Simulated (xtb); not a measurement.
C6H17NSi, charge +1, doublet, from a rough starting geometry (a state made from the parent by changing its charge; the spin is typed, not shown lowest); GFN2-xTB (xtb 6.7.1).

xtb was given this input:
```
$ xtb mol.xyz --gfn 2 --chrg 1 --uhf 1 --opt vtight --json

# file mol.xyz
25

Si     0.07632765     2.48018621    -0.10661101
N      0.01233449     0.79104247     0.05401250
C     -1.23485836     0.03691782     0.27855630
C     -1.57493294    -1.03177338    -0.74711631
C     -1.42567344    -0.39193292     1.74641514
C      1.27693696     0.06761706    -0.24868277
C      1.45650090    -0.36431586    -1.66901108
C      1.51787849    -1.16227301     0.72953034
H      1.35775308     2.93814446     0.35913969
H     -0.99494271     2.97312853     0.81192950
H     -0.24371936     2.96450185    -1.41189829
H     -1.97499050     0.85872030     0.14795149
H     -1.01140391    -1.88804777    -0.58084604
H     -2.62886115    -1.31813336    -0.58123814
H     -1.49045717    -0.55018226    -1.80069868
H     -0.85818445    -1.34346257     1.89028134
H     -2.52026247    -0.74223505     1.86984770
H     -1.18178784     0.35766607     2.45736190
H      2.09278168     0.73535266     0.06518882
H      0.80138583    -1.16766378    -1.92705351
H      1.19030801     0.47888124    -2.27824630
H      2.40881239    -0.62444825    -1.87709498
H      1.46548885    -0.82868704     1.76338712
H      2.51438882    -1.50343019     0.52850221
H      0.90473728    -1.96747692     0.51584063
```

Output, abridged:

```
   ID    Z sym.   atoms
    1   14 Si     1
    2    7 N      2
    3    6 C      3-8
    4    1 H      9-25

           -------------------------------------------------
          |                Calculation Setup                |
           -------------------------------------------------

           -------------------------------------------------
          |                 G F N 2 - x T B                 |
           -------------------------------------------------

          ...................................................
          :                      SETUP                      :
          :.................................................:
          :  # basis functions                  55          :
          :  # atomic orbitals                  54          :
          :  # shells                           34          :
          :  # electrons                        49          :
          :  max. iterations                   250          :
          :  Hamiltonian                  GFN2-xTB          :
          :  restarted?                      false          :
          :  GBSA solvation                  false          :
          :  PC potential                    false          :
          :  electronic temp.          300.0000000     K    :
          :  accuracy                    1.0000000          :
          :  -> integral cutoff          0.2500000E+02      :
          :  -> integral neglect         0.1000000E-07      :
          :  -> SCF convergence          0.1000000E-05 Eh   :
          :  -> wf. convergence          0.1000000E-03 e    :
          :  Broyden damping             0.4000000          :
          :  net charge                          1          :
          :  unpaired electrons                  1          :
          ...................................................

 iter      E             dE          RMSdq      gap      omega  full diag
   1    -25.9412995 -0.259413E+02  0.413E+00    5.58       0.0  T
   2    -26.0657798 -0.124480E+00  0.301E+00    5.62       1.0  T
   3    -26.0839387 -0.181589E-01  0.170E+00    5.25       1.0  T
   4    -26.0851500 -0.121128E-02  0.974E-01    5.65       1.0  T
   5    -26.0902877 -0.513769E-02  0.304E-01    5.44       1.0  T
   6    -26.0903714 -0.837364E-04  0.158E-01    5.56       1.0  T
   7    -26.0906141 -0.242669E-03  0.428E-02    5.49       1.0  T
   8    -26.0906204 -0.634717E-05  0.291E-02    5.50       1.0  T
   9    -26.0906288 -0.835901E-05  0.879E-03    5.49       2.3  T
  10    -26.0906294 -0.614738E-06  0.396E-03    5.50       5.0  T
  11    -26.0906295 -0.662998E-07  0.148E-03    5.49      13.5  T
  12    -26.0906295 -0.133803E-07  0.435E-04    5.49      45.9  T
  13    -26.0906295 -0.786446E-09  0.178E-04    5.49     112.2  T

   *** convergence criteria satisfied after 13 iterations ***

         :::::::::::::::::::::::::::::::::::::::::::::::::::::
         ::                     SUMMARY                     ::
         :::::::::::::::::::::::::::::::::::::::::::::::::::::
         :: total energy             -25.712398853765 Eh    ::
         :: gradient norm              0.184321332736 Eh/a0 ::
         :: HOMO-LUMO gap              5.494979982287 eV    ::
         ::.................................................::
         :: SCC energy               -26.090428106312 Eh    ::
         :: -> isotropic ES            0.091384337151 Eh    ::
         :: -> anisotropic ES         -0.004085641329 Eh    ::
         :: -> anisotropic XC          0.016003618742 Eh    ::
         :: -> dispersion             -0.017930839208 Eh    ::
         :: repulsion energy           0.378029252547 Eh    ::
         :: add. restraining           0.000000000000 Eh    ::
         :: total charge               1.000000000000 e     ::
         :::::::::::::::::::::::::::::::::::::::::::::::::::::

      -----------------------------------------------------------
     |                   =====================                   |
[...]
 * total energy  :   -25.7472958 Eh     change       -0.1776342E-04 Eh
 * total energy  :   -25.7473145 Eh     change       -0.1865610E-04 Eh
 * total energy  :   -25.7473320 Eh     change       -0.1756717E-04 Eh
 * total energy  :   -25.7473666 Eh     change       -0.3459381E-04 Eh
 * total energy  :   -25.7473824 Eh     change       -0.1579141E-04 Eh
 * total energy  :   -25.7473890 Eh     change       -0.6571935E-05 Eh
 * total energy  :   -25.7473926 Eh     change       -0.3619139E-05 Eh
 * total energy  :   -25.7473943 Eh     change       -0.1667388E-05 Eh
 * total energy  :   -25.7473957 Eh     change       -0.1421847E-05 Eh
 * total energy  :   -25.7473966 Eh     change       -0.9435785E-06 Eh
 * total energy  :   -25.7473969 Eh     change       -0.2484445E-06 Eh
 * total energy  :   -25.7473970 Eh     change       -0.7906823E-07 Eh
   *** GEOMETRY OPTIMIZATION CONVERGED AFTER 33 ITERATIONS ***
         :: total energy             -25.747396972546 Eh    ::
[...]
    11   1 H        0.919    -0.015     3.338     2.857
    12   1 H        0.924     0.063     2.167     2.302
    13   1 H        0.925     0.071     2.075     2.253
    14   1 H        0.925     0.087     1.909     2.161
    15   1 H        0.925     0.067     2.123     2.279
    16   1 H        0.925     0.079     1.985     2.203
    17   1 H        0.925     0.085     1.932     2.173
    18   1 H        0.925     0.064     2.148     2.292
    19   1 H        0.923     0.087     1.905     2.159
    20   1 H        0.925     0.084     1.941     2.179
    21   1 H        0.925     0.069     2.096     2.264
    22   1 H        0.925     0.092     1.857     2.131
    23   1 H        0.925     0.077     2.015     2.220
    24   1 H        0.925     0.080     1.978     2.199
    25   1 H        0.925     0.074     2.037     2.232

 Mol. C6AA /au·bohr⁶  :       4596.871819
 Mol. C8AA /au·bohr⁸  :     117464.282633
 Mol. α(0) /au        :        105.814453

Wiberg/Mayer (AO) data.
largest (>0.10) Wiberg bond orders for each atom

 ---------------------------------------------------------------------------
     #   Z sym  total        # sym  WBO       # sym  WBO       # sym  WBO
 ---------------------------------------------------------------------------
     1  14 Si   3.522 --     9 H    0.894    11 H    0.871    10 H    0.854
                             2 N    0.847
     2   7 N    3.410 --     6 C    1.101     3 C    1.076     1 Si   0.847
     3   6 C    3.963 --     2 N    1.076    12 H    0.956     4 C    0.954
                             5 C    0.928
     4   6 C    3.978 --    15 H    0.978    13 H    0.973    14 H    0.967
                             3 C    0.954
     5   6 C    3.972 --    18 H    0.983    16 H    0.977    17 H    0.972
                             3 C    0.928
     6   6 C    3.964 --     2 N    1.101     8 C    1.006    19 H    0.915
                             7 C    0.896
     7   6 C    3.961 --    21 H    0.981    20 H    0.973    22 H    0.971
                             6 C    0.896
     8   6 C    3.985 --     6 C    1.006    24 H    0.974    23 H    0.966
                            25 H    0.963
     9   1 H    0.999 --     1 Si   0.894
    10   1 H    0.997 --     1 Si   0.854
    11   1 H    0.998 --     1 Si   0.871
    12   1 H    0.996 --     3 C    0.956
    13   1 H    0.995 --     4 C    0.973
    14   1 H    0.992 --     4 C    0.967
    15   1 H    0.996 --     4 C    0.978
    16   1 H    0.994 --     5 C    0.977
    17   1 H    0.992 --     5 C    0.972
    18   1 H    0.996 --     5 C    0.983
    19   1 H    0.991 --     6 C    0.915
    20   1 H    0.993 --     7 C    0.973
    21   1 H    0.995 --     7 C    0.981
    22   1 H    0.991 --     7 C    0.971
    23   1 H    0.993 --     8 C    0.966
    24   1 H    0.993 --     8 C    0.974
    25   1 H    0.994 --     8 C    0.963
 ---------------------------------------------------------------------------

Topologies differ in total number of bonds
Writing topology from bond orders to xtbtopo.mol

molecular dipole:
                 x           y           z       tot (Debye)
 q only:        0.062       1.171      -0.121
   full:        0.070       1.109      -0.081       2.832
molecular quadrupole (traceless):
                xx          xy          yy          xz          yz          zz
 q only:       -0.370      -0.364       5.966      -2.546      -1.347      -5.596
  q+dip:        1.453      -0.309       4.129      -2.024      -0.650      -5.583
   full:        0.205      -0.361       5.749      -2.193      -1.000      -5.954

optimized geometry written to: xtbopt.xyz

           -------------------------------------------------
          | TOTAL ENERGY              -25.747396972546 Eh   |
          | GRADIENT NORM               0.000059812147 Eh/α |
          | HOMO-LUMO GAP               5.010153455573 eV   |
           -------------------------------------------------
```
